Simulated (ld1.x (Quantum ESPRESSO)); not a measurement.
**Scattering properties, RRKJ potential for astatine**

```
Element                 : At (Z = 85)
Generator               : ld1.x (Quantum ESPRESSO) 7.5
Type                    : norm-conserving RRKJ (Kleinman–Bylander form)
Functional              : LDA (PZ)
Relativity              : scalar-relativistic
Frozen core             : [Xe] 4f14
Valence charge          : 17
Reference configuration : 5d10 6s2 6p5
Partial waves           : 6p (bound): rc 1.95 bohr; 5d (bound): rc 1.05 bohr; 6s (bound): rc 1.35 bohr
Local potential         : the s channel
Core correction         : none
rho0                    : 0.01
```

The phase is arctan(r·u′/u) with u = r·R(r), unwrapped; energies in Ry, scanned from -5 to 5 Ry. A pole is an energy at which the radial function vanishes at the test radius. The pseudo phase is shifted by a multiple of π to meet the all-electron one at the reference energy, and phase errors are pseudo minus all-electron; the curves can meet again beyond the range given. Levels narrower than the energy grid can be missing from the lists of poles.

```json
{"channel": "s", "radius (bohr)": "2.15", "reference energy (Ry)": "-1.45", "poles, all-electron": "0.97", "poles, pseudo": "0.28, 2.50", "unbroken range about the reference energy with phases within 0.05 rad": "below 0.1", "phase error 1 Ry above the reference energy (rad)": "-0.019"}
{"channel": "p", "radius (bohr)": "2.15", "reference energy (Ry)": "-0.50", "poles, all-electron": "3.58", "poles, pseudo": "3.38", "unbroken range about the reference energy with phases within 0.05 rad": "the whole range", "phase error 1 Ry above the reference energy (rad)": "-0.006"}
{"channel": "d", "radius (bohr)": "2.15", "reference energy (Ry)": "-2.92", "poles, all-electron": "-2.66", "poles, pseudo": "-2.66", "unbroken range about the reference energy with phases within 0.05 rad": "below 0.9", "phase error 1 Ry above the reference energy (rad)": "+0.003"}
```

Phases in the s channel:

| E (Ry) | all-electron | pseudo |
| --- | --- | --- |
| -5.00 | 1.277 | 1.272 |
| -4.74 | 1.260 | 1.255 |
| -4.48 | 1.240 | 1.234 |
| -4.22 | 1.216 | 1.210 |
| -3.96 | 1.187 | 1.179 |
| -3.70 | 1.150 | 1.141 |
| -3.44 | 1.102 | 1.092 |
| -3.18 | 1.038 | 1.026 |
| -2.92 | 0.948 | 0.933 |
| -2.66 | 0.812 | 0.795 |
| -2.40 | 0.600 | 0.580 |
| -2.14 | 0.260 | 0.241 |
| -1.88 | -0.207 | -0.217 |
| -1.62 | -0.650 | -0.651 |
| -1.36 | -0.954 | -0.954 |
| -1.10 | -1.143 | -1.147 |
| -0.84 | -1.266 | -1.274 |
| -0.58 | -1.349 | -1.364 |
| -0.32 | -1.410 | -1.434 |
| -0.06 | -1.457 | -1.493 |
| 0.20 | -1.494 | -1.552 |
| 0.46 | -1.524 | -1.626 |
| 0.72 | -1.549 | -1.781 |
| 0.98 | -1.571 | -3.096 |
| 1.24 | -1.591 | -4.426 |
| 1.50 | -1.609 | -4.574 |
| 1.76 | -1.626 | -4.633 |
| 2.02 | -1.642 | -4.669 |
| 2.28 | -1.657 | -4.694 |
| 2.54 | -1.672 | -4.715 |
| 2.80 | -1.688 | -4.732 |
| 3.06 | -1.703 | -4.747 |
| 3.32 | -1.719 | -4.761 |
| 3.58 | -1.736 | -4.774 |
| 3.84 | -1.755 | -4.787 |
| 4.10 | -1.775 | -4.799 |
| 4.36 | -1.797 | -4.811 |
| 4.62 | -1.823 | -4.823 |
| 4.88 | -1.853 | -4.835 |

The run behind this took 2.2 s on one thread (processor not recorded).
